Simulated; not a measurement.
Results of a calculation; reference values are marked as such.
All-electron atom: Hs IV in [Rn] 5f14 6d4 7d1 (not the ground configuration).

Code: a radial shooting solver on a logarithmic mesh with Libxc functionals. Model: non-relativistic Kohn-Sham, r2SCAN, spin-polarised, spherical densities, point nucleus; open shells are filled with parallel spins first; meta-GGA in the generalised Kohn-Sham scheme; relativity is left out, which matters for an element this heavy.

Energy parts (eV):
total: -1021982.62
kinetic: 1021811.74
electron-nucleus: -2420139.04
Hartree: 391746.59
exchange-correlation: -15401.90

Orbitals (lengths in bohr, moments of r in powers of bohr; r(90%) holds 90 % of the orbital's charge):
orbital  occ.  eigenvalue (eV)       <r^4>  r(90%)   <1/r>      <r^2>
1s down     1        -140304.1   1.718e-07  0.0248   107.4  0.0002613
1s up       1        -140304.1   1.718e-07  0.0248   107.4  0.0002613
2s up       1        -25208.56  0.00002619  0.0890   25.66   0.003964
2s down     1        -25208.28  0.00002619  0.0890   25.66   0.003964
2p up       3        -24512.63  0.00001609  0.0789   25.70   0.002899
2p down     3        -24512.42  0.00001609  0.0789   25.70   0.002899
3s up       1        -6740.601   0.0008011   0.208   10.26    0.02330
3s down     1        -6740.546   0.0008011   0.208   10.26    0.02330
3p up       3        -6388.744   0.0006842   0.201   10.22    0.02110
3p down     3        -6388.692   0.0006842   0.201   10.22    0.02110
3d up       5        -5731.725   0.0004227   0.179   10.19    0.01574
3d down     5        -5731.581   0.0004227   0.179   10.19    0.01574
4s up       1        -1887.575     0.01371   0.420   4.807    0.09877
4s down     1        -1887.512     0.01371   0.420   4.807    0.09876
4p up       3        -1715.352     0.01365   0.421   4.734    0.09763
4p down     3        -1715.259     0.01365   0.421   4.734    0.09762
4d up       5        -1392.365     0.01310   0.418   4.601    0.09338
4d down     5        -1392.204     0.01310   0.418   4.601    0.09337
4f up       7        -939.3986     0.01089   0.401   4.412    0.08061
4f down     7        -939.2315     0.01089   0.401   4.412    0.08060
5s up       1        -471.3445      0.2043   0.823   2.333     0.3842
5s down     1        -471.0334      0.2045   0.823   2.332     0.3844
5p up       3        -397.1569      0.2329   0.852   2.249     0.4069
5p down     3        -396.8588      0.2329   0.852   2.248     0.4071
5d up       5        -263.2680      0.3200   0.925   2.067     0.4667
5d down     5        -262.9565      0.3188   0.924   2.067     0.4663
6s up       1        -100.1960       4.458    1.78   1.022      1.781
6s down     1         -97.4824       4.294    1.77   1.035      1.748
5f up       7         -95.8547      0.7857    1.16   1.699     0.6783
5f down     7         -95.2712      0.7554    1.15   1.705     0.6690
6p up       3         -77.0045       6.379    1.96  0.9324      2.111
6p down     3         -73.8273       6.112    1.93  0.9466      2.064
6d up       4         -40.8431       17.07    2.51  0.7348      3.345
6d down     0         -36.7029       16.70    2.49  0.7479      3.281
7d up       1         -14.7329       581.3    6.05  0.2871      20.54

The highest occupied level is 7d up at -14.733 eV. The configuration is held as typed, so some empty levels lie below it. Summed over all electrons, <r^2> = 70.48 bohr^2, which gives a Langevin (diamagnetic) susceptibility term of -55.8 x 10^-6 cm^3/mol. The spin density at the nucleus is -5.423 e/bohr^3 (1s 0.009, 2s -0.344, 3s -0.417, 4s 0.268, 5s 1.373, 6s -6.312). The density falls to 0.001 e/bohr^3 at r = 4.75 bohr. Spin moment in Bohr magnetons: 5. The electron density at the nucleus is 9.14e+05 e/bohr^3.

The run behind this needed 0.55 s on one thread (processor not recorded).
